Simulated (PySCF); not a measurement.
Frontier levels across methods

F₄GeH₂Si.
Atom-mapped SMILES: `[F:1][SiH2:2][Ge:3]([F:4])([F:5])[F:6]` (hydrogens: H7, H8 on Si2)

Geometry (PBE0-D3(BJ)/def2-SVP, Å), atoms numbered from 1 in this order:
```xyz
8
F4GeH2Si angstrom
F     -1.812   -1.433    0.186
Si    -1.263    0.071   -0.055
Ge     1.117   -0.043    0.037
F      1.768   -0.617    1.524
F      1.831   -1.030   -1.181
F      1.809    1.522   -0.187
H     -1.739    0.965    1.030
H     -1.656    0.545   -1.406
```

Basis pcSseg-2 throughout (PySCF), one geometry. Geometry: PBE0-D3(BJ)/def2-SVP; no solvent, vibrations or thermal averaging. The calculation is non-relativistic, for germanium too.

Q: How do the orbital energies, the gap and the dipole change with the method?

A: 
```csv
method,kind,HOMO (eV),LUMO (eV),gap (eV),μ (D),SCF cycles
BLYP,GGA,-8.34,-2.52,5.82,3.60,13
OPBE,GGA,-8.37,-2.44,5.93,3.43,13
PBE,GGA,-8.43,-2.66,5.77,3.54,14
B97-D,GGA,-8.46,-2.48,5.97,3.58,14
BP86,GGA,-8.54,-2.69,5.84,3.56,14
KT2,GGA,-8.55,-2.81,5.74,3.57,14
KT3,GGA,-8.57,-2.67,5.89,3.53,14
LDA,LDA,-8.62,-2.96,5.66,3.71,14
B97-2,global hybrid,-9.61,-1.80,7.80,3.68,12
B3LYP,global hybrid,-9.66,-2.04,7.61,3.75,12
PBE0,global hybrid,-9.86,-1.84,8.02,3.70,12
mPW1PW91,global hybrid,-9.90,-1.83,8.07,3.71,12
BHandHLYP,global hybrid,-11.20,-0.98,10.23,3.89,11
CAM-B3LYP,range-separated hybrid,-11.23,-0.83,10.40,3.81,11
wB97X-D,range-separated hybrid,-11.68,-0.02,11.66,3.72,12
LC-wPBE,range-separated hybrid,-12.46,0.36,12.82,3.73,12
HF,Hartree–Fock,-13.17,1.28,14.45,3.92,10
```

The HOMO spans 4.83 eV, from BLYP down to HF, and the gap runs from 5.66 eV (LDA) to 14.45 eV (HF). Over the methods BLYP (0 %), OPBE (0 %), PBE (0 %), B97-D (0 %), BP86 (0 %), KT2 (0 %), KT3 (0 %), LDA (0 %), B97-2 (21 %), B3LYP (20 %), PBE0 (25 %), mPW1PW91 (25 %), BHandHLYP (50 %), HF (100 %), a straight line through the gap against the share of exact exchange rises by 0.87 eV for each 10 % (correlation coefficient 0.999). The dipole ranges from 3.43 D (OPBE) to 3.92 D (HF). This basis has no diffuse functions.

Timing: 17 timed runs behind this (inputs of 8 atoms) took 23 to 56 s of wall time each (median 41 s), on one thread of Arm Neoverse V1. Among them: HF/pcSseg-2 NMR shielding, 23 s; BHandHLYP/pcSseg-2 NMR shielding, 34 s; LDA/pcSseg-2 NMR shielding, 37 s; BP86/pcSseg-2 NMR shielding, 43 s; B97-D/pcSseg-2 NMR shielding, 43 s; LC-wPBE/pcSseg-2 NMR shielding, 56 s. The times give a sense of scale, and aren't a controlled comparison. The hosts were shared, so the times are rough.
